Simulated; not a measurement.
Task: Coulomb parameter of the 3d shell of the nickel ion Ni3+ in the model configuration [Ar] 3d5.5 4s1.5, as a second difference U = [E(n + 0.5) + E(n - 0.5) - 2 E(n)] / (0.5)^2 with all orbitals relaxed. "Bare": the charge of the atom changes with n. "Screened": the 4s shell takes up the change at fixed total charge, which measures U(3d,3d) + U(4s,4s) - 2 U(3d,4s). Method: scalar-relativistic Kohn-Sham, r2SCAN, spin-unpolarised, spherical densities, finite nucleus; meta-GGA in the generalised Kohn-Sham scheme; Fermi nuclear charge, rms radius 3.7757 fm; computed with a radial shooting solver on a logarithmic mesh with Libxc functionals. Estimate both.

Result: U(bare) = 21.837 eV, U(screened by 4s) = 5.491 eV, against the Slater integral F0(3d,3d) = 30.039 eV with frozen orbitals.

Cost: 5 timed runs behind this needed 0.07 to 0.08 s of wall time each (median 0.07 s), on one thread (processor not recorded).
